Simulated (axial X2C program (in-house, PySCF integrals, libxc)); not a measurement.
Photoelectron levels of FrS⁻ by EOM-IP-CCSD

Calculated with an axial X2C code built on PySCF integrals: two-component X2C with atomic mean-field Coulomb and Gaunt terms, Gaussian nuclei, basis Fr dyall-acv3z, S dyall-av3z with contracted cores.

R = 2.892 Å (near the PBE0 minimum at charge -1 of the determinant lowest at the starting distance; the state shown can have its own minimum elsewhere).

Hartree–Fock spinors of FrS⁻ (one of each Kramers pair; a window near the gap, which can cut inner shells):

```json
{"ω": "1/2", "occupied": "yes", "ε (eV)": "-14.85", "character": "54% S s, 39% Fr p, 4% Fr d"}
{"ω": "3/2", "occupied": "yes", "ε (eV)": "-10.75", "character": "98% Fr p"}
{"ω": "1/2", "occupied": "yes", "ε (eV)": "-10.33", "character": "83% Fr p, 6% S s, 5% S p"}
{"ω": "1/2", "occupied": "yes", "ε (eV)": "-1.51", "character": "87% S p, 8% Fr d, 3% Fr p"}
{"ω": "3/2", "occupied": "yes", "ε (eV)": "-1.44", "character": "87% S p, 9% Fr d, 2% Fr p"}
{"ω": "1/2", "occupied": "yes", "ε (eV)": "-1.20", "character": "76% S p, 9% Fr s, 8% Fr d"}
{"ω": "1/2", "occupied": "no", "ε (eV)": "1.14", "character": "85% Fr p, 15% Fr s"}
{"ω": "1/2", "occupied": "no", "ε (eV)": "1.17", "character": "100% Fr p"}
{"ω": "3/2", "occupied": "no", "ε (eV)": "1.17", "character": "100% Fr p"}
{"ω": "1/2", "occupied": "no", "ε (eV)": "1.55", "character": "74% Fr s, 26% Fr p"}
{"ω": "1/2", "occupied": "no", "ε (eV)": "2.14", "character": "92% Fr p, 7% Fr d"}
{"ω": "3/2", "occupied": "no", "ε (eV)": "2.14", "character": "93% Fr p, 7% Fr d"}
```

Vertical detachment energies of FrS⁻ to the states of FrS:

| Ω of FrS | vertical detachment energy (eV) | above lowest (cm⁻¹) | ionised spinor | one-hole weight |
| --- | --- | --- | --- | --- |
| 1/2 | 0.857 | 0 | 76% S pσ, 9% Fr sσ, 7% Fr dσ | 0.91 |
| 3/2 | 0.976 | 960 | 87% S pπ, 9% Fr dπ | 0.91 |
| 1/2 | 1.036 | 1443 | 87% S pπ, 8% Fr dπ | 0.91 |
| 1/2 | 9.561 | 70198 | 42% Fr pσ, 31% S sσ, 15% Fr pπ | 0.74 |

How far does the lowest EOM-IP-CCSD energy lie from the Koopmans value −ε of the highest filled spinor?

0.857 eV against 1.20 eV, a shift of -0.34 eV: relaxation of the final state lowers the energy and the loss of correlation raises it.

What is the splitting of the first π pair in the table, and is it regular or inverted?

E(3/2) − E(1/2) = 960 − 1443 = -483 cm⁻¹ at EOM-IP-CCSD: inverted, Ω = 3/2 lower. Splittings at this level can be off by ten to twenty per cent.

This point took 11 s on 1 thread of Intel(R) Xeon(R) 6975P-C (Granite Rapids) (shared host).

Reference electrons by ω block (each with its −ω partner): 1/2: 31, 3/2: 15, 5/2: 5, 7/2: 1. 16 electrons of FrS⁻ correlated (inner shells frozen), 88 natural virtual spinors (a truncated set); levels can be off by some tenths of an eV. Roots sought by Ω: (1/2: 4, 3/2: 3, 5/2: 1); the list ends where they run out and leaves out roots under 60 % one-particle weight. The solver can skip a root, and states that need a further excitation, which the method places far too high, are missing though they may lie low or lowest. T1 of the reference 0.028 (Lee–Taylor). Number of frozen shells: Fr 5 s, 4 p, 3 d, 1 f; S 2 s, 1 p. Large amplitudes in the reference (orbital relaxation or multireference character) lower the reliability.
